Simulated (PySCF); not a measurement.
Order these species by their calculated properties.

Each SMILES stands for a single optimised conformer of the isolated species (atoms past krypton carry core potentials, spin–orbit coupling is left out). Electronic properties by PySCF.

The conformers computed, where there is a choice (atom-mapped SMILES and torsion angles):
- `[CH3:1][Se:2][c:3]1[cH:4][cH:5][c:6]([CH3:7])[cH:8][cH:9]1`: C1–Se2–C3–C4 -176°

The conformers of `OCCCCCO` aren't listed.

Question: Rank by HOMO–LUMO gap, lowest first (CAM-B3LYP/def2-SVPD at PBE0-D3(BJ)/def2-SVP geometries).
A. `C[Se]c1ccc(C)cc1`
B. `[PH3]->[Ni+]1234([Cl])<-[cH]5[cH]->1[cH]->2[cH-]->3[cH]->45`
C. `[O+]#[C-]->[W](<-[SH2])(<-[C-]#[O+])(<-[C-]#[O+])(<-[C-]#[O+])<-[C-]#[O+]`
D. `OCCCCCO`
E. `B1C=CC=CN1`
F. `CB1(C)OC=CC=O->1`
G. `[H][In]([CH2]C)[CH2]C`

Answer: B (6.10 eV), C (6.29 eV), F (7.14 eV), G (7.50 eV), A (7.65 eV), E (8.03 eV), D (10.48 eV).

Question: Rank by smallest rotational constant, highest first (PBE0-D3(BJ)/def2-SVP).
A. `CC1=C[Si@@H](C)C=C[SiH2]1`
B. `B1C=CC=CN1`
C. `[AsH3]->[Cu][I]`
D. `[Li][Br]`

Answer: D (16.792 GHz), B (2.757 GHz), A (0.790 GHz), C (0.460 GHz).

Question: Rank by vertical ionisation energy, highest first (ΔSCF CAM-B3LYP/def2-SVPD at PBE0-D3(BJ)/def2-SVP geometries).
A. `B1C=CC=CN1`
B. `CB1(C)OC=CC=O->1`
C. `C[Se]C1=CC=C(C)C=C1`
D. `OCCCCCO`
E. `[O+]#[C-]->[W](<-[SH2])(<-[C-]#[O+])(<-[C-]#[O+])(<-[C-]#[O+])<-[C-]#[O+]`

Answer: D (10.35 eV), B (9.09 eV), A (8.53 eV), E (7.92 eV), C (7.60 eV).

Question: Rank by HOMO energy, highest first (CAM-B3LYP/def2-SVPD at PBE0-D3(BJ)/def2-SVP geometries).
A. `OCCCCCO`
B. `CC1=C[Si@@H](C)C=C[SiH2]1`
C. `CB1(C)OC=CC=O->1`
D. `[PH3]->[Ni+]1234([Cl])<-[cH]5[cH]->1[cH]->2[cH-]->3[cH]->45`
E. `[CH2]([InH][CH2]C)C`
F. `B1C=CC=CN1`
G. `C[Se]c1ccc(C)cc1`
H. `[O+]#[C-]->[W](<-[SH2])(<-[C-]#[O+])(<-[C-]#[O+])(<-[C-]#[O+])<-[C-]#[O+]`

Answer: G (-6.95 eV), D (-7.15 eV), H (-7.54 eV), F (-7.75 eV), E (-7.94 eV), C (-8.40 eV), B (-8.68 eV), A (-9.37 eV).

Question: By how much do the two ends of that ranking differ?

Answer: By 2.42 eV, between `C[Se]c1ccc(C)cc1` and `OCCCCCO`.

Question: Rank by lowest singlet excitation, lowest first (TDDFT CAM-B3LYP/def2-SVPD at PBE0-D3(BJ)/def2-SVP geometries).
A. `[O+]#[C-]->[W](<-[SH2])(<-[C-]#[O+])(<-[C-]#[O+])(<-[C-]#[O+])<-[C-]#[O+]`
B. `[PH3]->[Ni+]1234([Cl])<-[cH]5[cH]->1[cH]->2[cH-]->3[cH]->45`
C. `CC1=C[Si@@H](C)C=C[SiH2]1`
D. `C[Se]c1ccc(C)cc1`
E. `C[CH2][InH][CH2]C`
F. `OCCCCCO`
G. `B1NC=CC=C1`
H. `CB1(C)OC=CC=O->1`

Answer: B (1.22 eV), A (3.13 eV), H (3.97 eV), E (4.18 eV), D (4.62 eV), G (5.12 eV), C (5.73 eV), F (7.00 eV).

Question: Rank by static isotropic polarisability, highest first (CAM-B3LYP/def2-SVPD at PBE0-D3(BJ)/def2-SVP geometries).
A. `[PH3]->[Ni+]1234([Cl])<-[cH]5[cH]->1[cH]->2[cH-]->3[cH]->45`
B. `[H][In]([CH2]C)[CH2]C`
C. `OCCCCCO`
D. `c1cc([Se]C)ccc1C`
E. `CB1(C)OC=CC=O->1`
F. `[O+]#[C-]->[W](<-[SH2])(<-[C-]#[O+])(<-[C-]#[O+])(<-[C-]#[O+])<-[C-]#[O+]`
G. `CC1=C[Si@@H](C)C=C[SiH2]1`

Answer: F (152.8 au), D (125.2 au), G (122.8 au), A (120.1 au), B (90.4 au), E (80.5 au), C (72.2 au).

Wall times: PBE0-D3(BJ)/def2-SVP geometry optimisation (4 runs, 2 to 20 atoms), 1 to 89 s each; TDDFT CAM-B3LYP/def2-SVPD (8 runs, 12 to 20 atoms), 39 s to 21 min each. They ran on one thread of various AMD EPYC, Arm Neoverse and Intel Xeon processors (where recorded). Each time covers all that its run computed. Some hosts were shared with other jobs.
